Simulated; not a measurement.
Geometry optimisation, DFT PBE-D3(BJ), scalar-relativistic, plane waves, PAW.

Input:

```yaml
crystal:
  lattice:
    - [7.67918, 0.0, 0.0]
    - [0.0, 15.358359, 0.0]
    - [0.0, 0.0, 19.79802]
  atoms:
    - { symbol: H, position: [0.409392, 0.0, 0.0505101] }
    - { symbol: H, position: [0.090608, 0.0, 0.0505101] }
    - { symbol: H, position: [0.909392, 0.0, 0.0505101] }
    - { symbol: H, position: [0.590608, 0.0, 0.0505101] }
    - { symbol: H, position: [0.409392, 0.25, 0.0505101] }
    - { symbol: H, position: [0.090608, 0.25, 0.0505101] }
    - { symbol: H, position: [0.909392, 0.25, 0.0505101] }
    - { symbol: H, position: [0.590608, 0.25, 0.0505101] }
    - { symbol: H, position: [0.409392, 0.5, 0.0505101] }
    - { symbol: H, position: [0.090608, 0.5, 0.0505101] }
    - { symbol: H, position: [0.909392, 0.5, 0.0505101] }
    - { symbol: H, position: [0.590608, 0.5, 0.0505101] }
    - { symbol: H, position: [0.409392, 0.75, 0.0505101] }
    - { symbol: H, position: [0.090608, 0.75, 0.0505101] }
    - { symbol: H, position: [0.909392, 0.75, 0.0505101] }
    - { symbol: H, position: [0.590608, 0.75, 0.0505101] }
    - { symbol: Si, position: [0.25, 0.0, 0.0942266] }
    - { symbol: Si, position: [0.75, 0.0, 0.0942266] }
    - { symbol: Si, position: [0.25, 0.25, 0.0942266] }
    - { symbol: Si, position: [0.75, 0.25, 0.0942266] }
    - { symbol: Si, position: [0.25, 0.5, 0.0942266] }
    - { symbol: Si, position: [0.75, 0.5, 0.0942266] }
    - { symbol: Si, position: [0.25, 0.75, 0.0942266] }
    - { symbol: Si, position: [0.75, 0.75, 0.0942266] }
    - { symbol: Si, position: [0.25, 0.125, 0.1627941] }
    - { symbol: Si, position: [0.75, 0.125, 0.1627941] }
    - { symbol: Si, position: [0.25, 0.375, 0.1627941] }
    - { symbol: Si, position: [0.75, 0.375, 0.1627941] }
    - { symbol: Si, position: [0.25, 0.625, 0.1627941] }
    - { symbol: Si, position: [0.75, 0.625, 0.1627941] }
    - { symbol: Si, position: [0.25, 0.875, 0.1627941] }
    - { symbol: Si, position: [0.75, 0.875, 0.1627941] }
    - { symbol: Si, position: [0.0, 0.125, 0.2313615] }
    - { symbol: Si, position: [0.5, 0.125, 0.2313615] }
    - { symbol: Si, position: [0.0, 0.375, 0.2313615] }
    - { symbol: Si, position: [0.5, 0.375, 0.2313615] }
    - { symbol: Si, position: [0.0, 0.625, 0.2313615] }
    - { symbol: Si, position: [0.5, 0.625, 0.2313615] }
    - { symbol: Si, position: [0.0, 0.875, 0.2313615] }
    - { symbol: Si, position: [0.5, 0.875, 0.2313615] }
    - { symbol: Si, position: [0.0, 0.0, 0.299929] }
    - { symbol: Si, position: [0.5, 0.0, 0.299929] }
    - { symbol: Si, position: [0.0, 0.25, 0.299929] }
    - { symbol: Si, position: [0.5, 0.25, 0.299929] }
    - { symbol: Si, position: [0.0, 0.5, 0.299929] }
    - { symbol: Si, position: [0.5, 0.5, 0.299929] }
    - { symbol: Si, position: [0.0, 0.75, 0.299929] }
    - { symbol: Si, position: [0.5, 0.75, 0.299929] }
    - { symbol: Si, position: [0.25, 0.0484534, 0.3634454] }
    - { symbol: Si, position: [0.75, 0.0484534, 0.3634454] }
    - { symbol: Si, position: [0.25, 0.2015466, 0.3634454] }
    - { symbol: Si, position: [0.75, 0.2015466, 0.3634454] }
    - { symbol: Si, position: [0.25, 0.5484534, 0.3634454] }
    - { symbol: Si, position: [0.75, 0.5484534, 0.3634454] }
    - { symbol: Si, position: [0.25, 0.7015466, 0.3634454] }
    - { symbol: Si, position: [0.75, 0.7015466, 0.3634454] }
    - { symbol: F, position: [0.75, 0.0096028, 0.4443889] }
    - { symbol: F, position: [0.25, 0.2403972, 0.4443889] }
    - { symbol: F, position: [0.75, 0.2403972, 0.4443889] }
    - { symbol: F, position: [0.25, 0.5096028, 0.4443889] }
    - { symbol: F, position: [0.75, 0.5096028, 0.4443889] }
    - { symbol: F, position: [0.25, 0.7403972, 0.4443889] }
    - { symbol: F, position: [0.75, 0.7403972, 0.4443889] }
    - { symbol: Cu, position: [0.5165334, 0.87008, 0.4287307] }
basis:
  ecutwfc: 420.0
kpoints:
  mp_grid: { grid: [2, 1, 1] }
hamiltonian:
  xc: pbe
  dispersion: d3bj
  pseudopotentials: { kind: paw, paw: { folder: soft_1 } }
scf:
  occupations: { method: fermi_dirac, width: 0.02 }
  lower_state_search: "off"
relax:
  f_tol: 0.03
  max_steps: 60
  adjacent_minimum: "off"
  constraints:
    - { sites: [0, 1, 2, 3, 4, 5, 6, 7, 8, 9, 10, 11, 12, 13, 14, 15, 16, 17, 18, 19, 20, 21, 22, 23] }
```

Launched with:

```bash
$ dft run input.yaml --threads 4 --pin off --max-ram 10240MiB --backend cpu --events-out ev --progress --plain --runs-dir out
```

Task: Where does it end, and by what steps?

Result: The run converged. Limits of this set-up: coarse k mesh, thin slab, slab without dipole correction, a typed lattice constant that wasn't relaxed here. After 20 steps the energy has fallen by 3.078 eV; Cu64 moved furthest, 2.73 Å. Joined: Si49–Cu64 (3.66 → 2.18 Å).

| step | energy less start (eV) | largest force component (eV/Å) | accepted |
| --- | --- | --- | --- |
| 0 | 0.0000 | 1.862 | yes |
| 1 | -1.2361 | 1.342 | yes |
| 2 | -1.7467 | 0.645 | yes |
| 3 | -2.0605 | 0.732 | yes |
| 4 | -2.3217 | 0.718 | yes |
| 5 | -2.5461 | 0.542 | yes |
| 6 | -2.6749 | 0.563 | yes |
| 7 | -2.7717 | 0.196 | yes |
| 8 | -2.8142 | 0.367 | yes |
| 9 | -2.8633 | 0.181 | yes |
| 10 | -2.9043 | 0.163 | yes |
| 11 | -2.9458 | 0.161 | yes |
| 12 | -2.9872 | 0.146 | yes |
| 13 | -3.0211 | 0.136 | yes |
| 14 | -3.0454 | 0.091 | yes |
| 15 | -3.0623 | 0.092 | yes |
| 16 | -3.0713 | 0.080 | yes |
| 17 | -3.0760 | 0.108 | yes |
| 18 | -3.0772 | 0.077 | yes |
| 19 | -3.0781 | 0.035 | yes |
| 20 | -3.0782 | 0.007 | yes |

```xyz
64
Lattice="7.6792 0.0000 0.0000 0.0000 15.3584 0.0000 0.0000 0.0000 19.7980" Properties=species:S:1:pos:R:3
H 3.144 0.000 1.000
H 0.696 0.000 1.000
H 6.983 0.000 1.000
H 4.535 0.000 1.000
H 3.144 3.840 1.000
H 0.696 3.840 1.000
H 6.983 3.840 1.000
H 4.535 3.840 1.000
H 3.144 7.679 1.000
H 0.696 7.679 1.000
H 6.983 7.679 1.000
H 4.535 7.679 1.000
H 3.144 11.519 1.000
H 0.696 11.519 1.000
H 6.983 11.519 1.000
H 4.535 11.519 1.000
Si 1.920 0.000 1.865
Si 5.759 0.000 1.865
Si 1.920 3.840 1.865
Si 5.759 3.840 1.865
Si 1.920 7.679 1.865
Si 5.759 7.679 1.865
Si 1.920 11.519 1.865
Si 5.759 11.519 1.865
Si 1.920 1.920 3.162
Si 5.759 1.923 3.153
Si 1.920 5.757 3.261
Si 5.759 5.756 3.265
Si 1.920 9.599 3.162
Si 5.759 9.598 3.163
Si 1.920 13.437 3.251
Si 5.759 13.441 3.255
Si -0.008 1.916 4.467
Si 3.847 1.915 4.467
Si 0.004 5.744 4.660
Si 3.836 5.744 4.660
Si 0.001 9.594 4.480
Si 3.839 9.594 4.480
Si 0.003 13.448 4.640
Si 3.837 13.448 4.640
Si 0.019 0.075 5.913
Si 3.821 0.075 5.913
Si 0.004 3.748 5.938
Si 3.835 3.748 5.938
Si 0.003 7.741 5.933
Si 3.837 7.741 5.933
Si 0.000 11.460 5.914
Si 3.840 11.460 5.914
Si 1.920 0.653 7.170
Si 5.760 0.673 7.093
Si 1.920 3.075 7.138
Si 5.759 3.103 7.120
Si 1.920 8.397 7.128
Si 5.759 8.390 7.119
Si 1.920 10.831 7.110
Si 5.760 10.819 7.108
F 5.760 0.111 8.628
F 1.920 3.669 8.652
F 5.759 3.631 8.659
F 1.920 7.862 8.662
F 5.759 7.858 8.655
F 1.919 11.425 8.631
F 5.760 11.379 8.637
Cu 1.917 15.056 9.126
```

Whether the end is a true minimum wasn't checked by a vibrational analysis.

Run time: 4.7 min on 4 threads of Arm Neoverse V2 (shared host), peak memory 4.3 GiB.
